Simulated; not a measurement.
The curium ion Cm+ inside a hard spherical wall (all orbitals vanish at R), configuration held at [Rn] 5f7 7s2 and not refilled when levels cross. All-electron calculation, scalar-relativistic Kohn-Sham, LDA (Slater exchange, VWN5 correlation), spin-polarised, spherical densities, finite nucleus; open shells are filled with parallel spins first (spin-orbit coupling, left out, can overturn this in heavy ions); Fermi nuclear charge, rms radius 5.8153 fm. Program: a radial shooting solver on a logarithmic mesh with Libxc functionals. Eigenvalues in eV for spin up, with the zero of energy where the potential of the charges vanishes at infinity; a dash marks a level that is unbound or too diffuse for the functional's potential to be trusted. A positive occupied level is held by the wall or, in an anion where self-interaction has pushed it up, behind a barrier. The pressure on the wall is -dE/dV.

R (bohr)	E (hartree)	kinetic (hartree)	e(6s)	e(6p)	e(5f)	e(7s)	e(6d, empty)	e(7p, empty)	pressure (GPa)
free	-31184.1509	37301.979	-65.407	-34.957	-16.199	-10.961	-9.381	-6.088	0
15	-31184.1509	37301.979	-65.407	-34.957	-16.199	-10.961	-9.381	-6.087	< 0.0001
12	-31184.1509	37301.979	-65.406	-34.956	-16.198	-10.960	-9.381	-6.081	0.000225
8	-31184.1475	37302.018	-65.268	-34.822	-16.060	-10.832	-9.257	-5.654	0.174
5	-31183.9740	37303.071	-63.104	-32.783	-13.883	-7.442	-6.917	1.065	21.4
4	-31183.4673	37305.588	-59.965	-29.862	-10.577	0.032	-2.679	13.292	144
3	-31180.7885	37317.759	-50.088	-19.597	0.526	30.018	13.002	55.189	1550
2.5	-31175.4870	37339.469	-36.586	-3.403	15.586	76.577	37.029	113.73	6540
2	-31158.5052	37402.531	-1.940	41.323	49.227	193.84	99.692	252.07	35200
1.5	-31089.7051	37636.833	124.09	201.22	142.34	544.04	298.82	644.23	286000

Timing: 10 timed runs behind this needed 0.28 to 0.35 s of wall time each (median 0.31 s), on one thread (processor not recorded).
